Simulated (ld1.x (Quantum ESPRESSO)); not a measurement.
Pseudopotential generation for technetium: PAW, LDA (PZ), scalar-relativistic.

Input for ld1.x (Quantum ESPRESSO) 7.5:

```
&input
   title='Tc', zed=43., rel=1, dft='PZ', iswitch=3,
   config='[Kr] 4d5 4f-2 5s2 5p0',
   nld=4, rlderiv=2.55, eminld=-5.0, emaxld=5.0, deld=0.02
 /
 &inputp
   pseudotype=3, lpaw=.true., tm=.true., lloc=-1, rcloc=2.25,
   nlcc=.true., new_core_ps=.true., rcore=1.85,
   which_augfun='PSQ', rmatch_augfun_nc=.true.,
   file_pseudopw='Tc.UPF', file_wfcaegen='ae.wfc', file_wfcncgen='nc.wfc', file_beta='beta', file_chi='chi', file_wfcusgen='us.wfc'
 /
7
5S  1  0   2.00   0.00  1.70  2.15  0.0
5S  1  0   0.00   0.80  1.70  2.15  0.0
4P  2  1   6.00   0.00  1.55  2.05  0.0
5P  3  1   0.00   0.00  1.55  2.05  0.0
4D  3  2   5.00   0.00  1.80  2.35  0.0
4D  3  2   0.00   2.10  1.80  2.35  0.0
4F  4  3  -2.00   0.10  1.75  2.35  0.0
 &test
   configts(1)='4p6 4d5 5s2 5p0'
 /
```

Command:

```bash
ld1.x < Tc.in > Tc.out
```

Resulting log (shortened: banner, matrices, multipoles, cross overlaps and the repeated all-electron block are left out):

```
[... start of the log left out ...]
     s(4S/4S) =  1.000000  <r> =   1.0564  <r2> =    1.2658  r(max) =   0.9525
     s(4P/4P) =  1.000000  <r> =   1.1717  <r2> =    1.5756  r(max) =   1.0266
     s(3D/3D) =  1.000000  <r> =   0.3993  <r2> =    0.1914  r(max) =   0.3092
     s(4D/4D) =  1.000000  <r> =   1.7273  <r2> =    3.6789  r(max) =   1.2697
     s(5S/5S) =  1.000000  <r> =   3.2703  <r2> =   12.2750  r(max) =   2.7218
     s(5P/5P) =  1.000000  <r> =   4.6251  <r2> =   25.1409  r(max) =   3.6284

     ------------------------ End of All-electron run ------------------------

     --------------------- Generating PAW atomic setup --------------------

      Generating local potential from pseudized AE potential:
      Matching radius rcloc =   2.2500

      Local pseudo, rcloc= 2.256 Estimated cut-off energy=     4.89 Ry

      Computing core charge for nlcc:

       r > 1.87 : true rho core
      Core charge pseudized with two Bessel functions
      Integrated core pseudo-charge :   1.76
      Wfc-us  5S rcutus= 2.146  Estimated cut-off energy=    25.79 Ry
      Wfc-us  5S rcutus= 2.146  Estimated cut-off energy=     9.95 Ry
      Wfc-us  4P rcutus= 2.042  Estimated cut-off energy=    20.77 Ry
      Wfc-us  5P rcutus= 2.042  Estimated cut-off energy=    38.94 Ry
      Wfc-us  4D rcutus= 2.372  Estimated cut-off energy=    20.85 Ry
      Wfc-us  4D rcutus= 2.372  Estimated cut-off energy=    17.99 Ry
      Wfc-us  4F rcutus= 2.372  Estimated cut-off energy=    25.03 Ry
           3        1232        1231   100.86670415077373

 %%%%%%%%%%%%%%%%%%%%%%%%%%%%%%%%%%%%%%%%%%%%%%%%%%%%%%%%%%%%%%%%%%%%%%%%%%%%%%
     Error in routine compute_chi (1):
     n is too large
 %%%%%%%%%%%%%%%%%%%%%%%%%%%%%%%%%%%%%%%%%%%%%%%%%%%%%%%%%%%%%%%%%%%%%%%%%%%%%%

     stopping ...
```

The run stopped because near the origin the numerical χ = (ε − T − V_loc)φ did not join its small-r series within 0.05 bohr.

The run took about 0.1 s on one core of a shared server CPU.
